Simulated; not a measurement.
C3H11NSi (SMILES CCN[SiH2]C) moved off its minimum; all values from the program, cores frozen in correlated methods.
(charge 0, multiplicity 1)
```xyz
16

C     -2.77526     0.62723     0.11916
C     -1.61479    -0.18649    -0.34982
N     -0.29146     0.28791    -0.21140
Si     1.17804    -0.62469     0.02009
C      2.43473     0.62555     0.36140
H     -3.63336     0.28462     0.01903
H     -2.74936     1.59258    -0.76474
H     -2.52650     1.14728     0.99572
H     -1.77923    -0.90762    -1.41732
H     -1.83169    -1.26524     0.33995
H     -0.12161     1.12945    -0.95967
H      1.40219    -1.63919    -0.90240
H      0.73656    -1.28987     1.42852
H      3.35559     0.08196     0.61672
H      2.27116     1.32815     1.19064
H      2.64645     1.04619    -0.46081
```

| level | largest force (eV/Å) | on atom | rms difference from CCSD(T)/aug-cc-pV(T+d)Z (eV/Å) | dipole (D) |
|---|---|---|---|---|
| HF/def2-TZVPP | 12.48 | C1 | 0.326 | 1.67 |
| PBE/def2-TZVPP | 11.54 | C1 | 0.188 | 1.55 |
| r2SCAN/def2-TZVPP | 11.70 | C1 | 0.112 | 1.60 |
| B3LYP/def2-TZVPP | 11.64 | C1 | 0.091 | 1.57 |
| wB97M-V/def2-TZVPP | 11.77 | C1 | 0.077 | 1.62 |
| MP2/aug-cc-pV(T+d)Z | 11.96 | C1 | 0.081 | 1.56 |
| CCSD(T)/aug-cc-pV(T+d)Z | 11.74 | C1 | 0.000 | 1.52 |

The differences count from one level among others, with limits of its own. Forces at CCSD(T)/aug-cc-pV(T+d)Z (eV/Å):

| atom | Fx | Fy | Fz |
|---|---|---|---|
| C1 | 8.323 | 7.061 | -4.313 |
| C2 | -1.672 | -7.804 | -0.478 |
| N3 | 0.775 | 3.473 | -2.638 |
| Si4 | -3.263 | 0.238 | 4.336 |
| C5 | 0.339 | -3.046 | 5.891 |
| H6 | -7.750 | -3.657 | -0.515 |
| H7 | -0.406 | -2.080 | 2.385 |
| H8 | 0.035 | 0.369 | 1.526 |
| H9 | -0.008 | 2.682 | 2.218 |
| H10 | 1.447 | 2.640 | -1.134 |
| H11 | -0.631 | -2.410 | 2.291 |
| H12 | 0.741 | -1.310 | -1.519 |
| H13 | 0.780 | 0.218 | -1.515 |
| H14 | 0.037 | -0.025 | 0.127 |
| H15 | -0.415 | -0.280 | -0.435 |
| H16 | 1.666 | 3.932 | -6.228 |
